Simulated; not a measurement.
Reactions of C$_{2}$H$_{9}$NSSi, SMILES `C[Si](C)(N)S`.

Program: an electronic-structure code. Geometries: PBE0-D4/def2-TZVP. ΔE: electronic, gas phase. CCSD(T)/CBS adds triple-zeta CCSD(T) − MP2 to the extrapolated MP2 energy (def2 sets, frozen cores). This one scheme is used for every species. DFT in def2-TZVPP. Elements past krypton have def2 core potentials. For Br, Ga, Sn outer-core shells are correlated without core-valence functions, which leaves a few kJ/mol of doubt a bond. Scalar relativity is left out up to krypton. One conformer a species, not always the lowest.

```json
{"reaction": "`C[Si](C)(N)S` + `C=CC` → `C=C(C)C` + `C[SiH](N)S`", "CCSD(T)/CBS(def2) (eV)": "0.38"}
{"reaction": "`C[Si](C)(N)S` + `C[O][SnH2][SH]` → `C[Si](C)(S)S` + `C[O][SnH2][NH2]`", "CCSD(T)/CBS(def2) (eV)": "0.55"}
{"reaction": "`C[Si](C)(N)S` + `O=[C](O)[GaH2]` → `C[Si](C)(N)O` + `O=[C](S)[GaH2]`", "CCSD(T)/CBS(def2) (eV)": "-0.08"}
{"reaction": "`C[Si](C)(N)S` + `[CH3][SnH]([NH2])[OH]` → `C[O][SnH]([CH3])[NH2]` + `C[SiH](N)S`", "CCSD(T)/CBS(def2) (eV)": "?"}
{"reaction": "`C[Si](C)(N)S` + `NB(N)O` → `CNB(N)O` + `C[SiH](N)S`", "CCSD(T)/CBS(def2) (eV)": "?"}
{"reaction": "`C[Si](C)(N)S` + `N=CBr` → `C/N=C\\Br` + `C[SiH](N)S`", "CCSD(T)/CBS(def2) (eV)": "0.54"}
```

(1) Fill in the missing values. (Estimate.)

Largest T1 diagnostic: 0.017, for `O=[C](O)[GaH2]`.

Answers

(1) The calculation gave: `C[Si](C)(N)S` + `[CH3][SnH]([NH2])[OH]` → `C[O][SnH]([CH3])[NH2]` + `C[SiH](N)S`: +1.14 eV; `C[Si](C)(N)S` + `NB(N)O` → `CNB(N)O` + `C[SiH](N)S`: +0.91 eV.

Wall-clock times of runs on species here (5 to 14 atoms): PBE0-D4/def2-TZVPP single point (16 runs), 1.2 to 5.5 s each on 2 to 4 threads, plus one NVIDIA H100 GPU for 2 of the runs; PBE0-D4/def2-TZVP vibrational analysis (8 runs), 38 s to 2.7 min each on 2 to 4 threads. They ran on various AMD EPYC, Arm Neoverse and Intel Xeon processors (where recorded). Some hosts and some GPUs were shared, and the program was a development build.
